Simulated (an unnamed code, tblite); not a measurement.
Series PdX2(CNMe)2: E(high spin) − E(low spin) (eV) at several levels, gas phase, relaxed structures; the unnamed code, xTB through tblite. Each state is relaxed at the level in the geometry column; the other columns are single points. Core potentials for Pd in the def2 sets, no spin–orbit coupling. xTB has no spin-polarisation term. Singlets are spin-restricted. Names give formal oxidation states. The structures are stationary points that may keep the symmetry of their start.

| species | state | geometry | GFN2-xTB | PBE-D4/def2-TZVP | r2SCAN-D4/def2-TZVP | PBE0-D4/def2-TZVP |
| --- | --- | --- | --- | --- | --- | --- |
| cis-PdBr2(CNMe)2 (C4H6Br2N2Pd) | triplet − singlet | PBE0-D4/def2-SVP | 1.53 | 1.70 | 1.62 | 1.65 |
| trans-PdH2(CNMe)2 (C4H8N2Pd) | triplet − singlet | PBE-D4/def2-SVP | 2.68 | 1.65 | 1.64 | 1.76 |
| trans-PdMe2(CNMe)2 (C6H12N2Pd) | triplet − singlet | PBE-D4/def2-SVP | 1.88 | 1.59 | 1.56 | 1.72 |

Q: Estimate the column for GFN1-xTB.

A: cis-PdBr2(CNMe)2 (C4H6Br2N2Pd) 1.74; trans-PdH2(CNMe)2 (C4H8N2Pd) 2.49; trans-PdMe2(CNMe)2 (C6H12N2Pd) 1.92.

Over the 3 species that have every level, the mean is 2.05 at GFN1-xTB, 2.03 at GFN2-xTB, 1.65 at PBE-D4/def2-TZVP, 1.61 at r2SCAN-D4/def2-TZVP, 1.71 at PBE0-D4/def2-TZVP.

The unnamed code was a development build.
